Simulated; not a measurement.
Reaction (formal loss of a carbene): `[CH3][Sb]([CH3])[SH]` → `[CH2]` (triplet) + `[CH3][SbH][SH]`

Program: an electronic-structure code. Geometries: PBE0-D4/def2-TZVP. ΔE: electronic, gas phase. CCSD(T)/CBS adds triple-zeta CCSD(T) − MP2 to the extrapolated MP2 energy (def2 sets, frozen cores). This one scheme is used for every species. DFT in def2-TZVPP. B3LYP here is the variant with VWN-RPA as its local correlation; programs differ in this. Triplets are unrestricted, without spin–orbit coupling. Elements past krypton have def2 core potentials. For Sb outer-core shells are correlated without core-valence functions, which leaves a few kJ/mol of doubt a bond. Each species was taken in one conformer, which may not be the lowest.

```json
{"level": "r2SCAN-D4", "ΔE (kJ/mol)": "444.4", "difference from CCSD(T)/CBS": "-28.5"}
{"level": "PBE0-D4", "ΔE (kJ/mol)": "462.3", "difference from CCSD(T)/CBS": "-10.6"}
{"level": "B3LYP-D4", "ΔE (kJ/mol)": "458.6", "difference from CCSD(T)/CBS": "-14.3"}
{"level": "ωB97X-V", "ΔE (kJ/mol)": "474.0", "difference from CCSD(T)/CBS": "1.1"}
{"level": "ωB97M-V", "ΔE (kJ/mol)": "467.7", "difference from CCSD(T)/CBS": "-5.2"}
{"level": "B2PLYP", "ΔE (kJ/mol)": "457.1", "difference from CCSD(T)/CBS": "-15.8"}
{"level": "PBE", "ΔE (kJ/mol)": "464.2", "difference from CCSD(T)/CBS": "-8.7"}
{"level": "r2SCAN", "ΔE (kJ/mol)": "442.3", "difference from CCSD(T)/CBS": "-30.6"}
{"level": "PBE0", "ΔE (kJ/mol)": "455.4", "difference from CCSD(T)/CBS": "-17.5"}
{"level": "B3LYP", "ΔE (kJ/mol)": "446.0", "difference from CCSD(T)/CBS": "-26.9"}
{"level": "HF/def2-TZVPP", "ΔE (kJ/mol)": "310.4", "difference from CCSD(T)/CBS": "-162.5"}
{"level": "MP2/def2-TZVPP", "ΔE (kJ/mol)": "476.2", "difference from CCSD(T)/CBS": "3.3"}
{"level": "SCS-MP2/def2-TZVPP", "ΔE (kJ/mol)": "472.6", "difference from CCSD(T)/CBS": "-0.3"}
{"level": "CCSD/def2-TZVPP", "ΔE (kJ/mol)": "443.5", "difference from CCSD(T)/CBS": "-29.4"}
{"level": "MP2/def2-QZVPP", "ΔE (kJ/mol)": "485.8", "difference from CCSD(T)/CBS": "12.9"}
{"level": "SCS-MP2/def2-QZVPP", "ΔE (kJ/mol)": "483.3", "difference from CCSD(T)/CBS": "10.4"}
{"level": "CCSD(T)/CBS", "ΔE (kJ/mol)": "472.9", "difference from CCSD(T)/CBS": "0"}
```

Largest T1 diagnostic among the species: 0.012.

From PBE to PBE0 (25 % exact exchange), in def2-TZVPP and without D4, ΔE moves by −8.8 kJ/mol. The D4 term adds +12.7 kJ/mol with B3LYP and +6.9 kJ/mol with PBE0; it sums over pairs of atoms, weighted by their polarisabilities, and B3LYP, whose exchange is more repulsive, gets the larger term.

CCSD(T)/CBS has its own doubt, a few kJ/mol and more with outer-core shells, so smaller differences from it don't rank the levels.

Wall-clock times of runs on species here (3 to 11 atoms): PBE0-D4/def2-TZVPP single point (3 runs), 0.5 to 3.5 s each on 2 to 4 threads; CCSD(T)/def2-QZVPP single point, 5.5 s on 2 threads; B97M-V/def2-TZVPP single point (2 runs), 1.1 to 12 s each on 2 threads; wB97M-V/def2-TZVPP single point (3 runs), 1.6 to 15 s each on 2 to 4 threads; PBE0-D4/def2-TZVP relaxation (3 runs), 2.4 to 34 s each on 2 to 4 threads; CCSD(T)/def2-TZVPP single point (3 runs), 1 s to 3.7 min each on 2 to 4 threads. They ran on AMD EPYC 7R13 or Arm Neoverse V1. The hosts were shared, and the program was a development build.
